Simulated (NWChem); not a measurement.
Species: Al2H6O2; SMILES of its parts [OH][AlH2].[AlH2][OH]

```xyz
10

Al     0.0000    -1.4265     0.0000
Al     0.0000     1.4265     0.0000
O      1.2295     0.0000     0.0797
H      2.0079     0.0000    -0.4951
H     -0.2036    -2.1867     1.3796
H      0.2036    -2.1867    -1.3796
O     -1.2295     0.0000    -0.0797
H     -2.0079     0.0000     0.4951
H     -0.2036     2.1867     1.3796
H      0.2036     2.1867    -1.3796
```
Atoms are numbered in this order, from 1.

Computed with NWChem. Medium grid unless said otherwise, to which SCAN and Minnesota functionals are sensitive. Geometry: optimised at B3LYP/6-31G* (spherical d). Total energies of different functionals are on different scales.

| level | energy (Ha) | highest occupied level (eV) | orbital gap (eV) |
|---|---|---|---|
| B3LYP/def2-SVP | -638.8503 | -7.66 | 7.17 |
| PBE/def2-SVP | -638.3428 | -6.53 | 5.44 |
| M06-L/def2-SVP | -638.7815 | -6.91 | 6.55 |
| MPW1K/def2-SVP | -638.7609 | -8.87 | 9.19 |
| B3PW91/def2-SVP | -638.6827 | -7.66 | 7.32 |
| MN15-L/def2-SVP | -638.4865 | -7.13 | 6.29 |
| B97-2/def2-SVP | -638.7597 | -7.64 | … |
| M06/def2-SVP | -638.7163 | -7.88 | 7.62 |
| Hartree-Fock/def2-SVP | -636.9547 | -11.16 | 13.84 |
| RPBE/def2-SVP | -638.7309 | -6.53 | 5.51 |

Problem. Complete the blanks.

Solution. 
- B97-2/def2-SVP, orbital gap (eV): 7.42
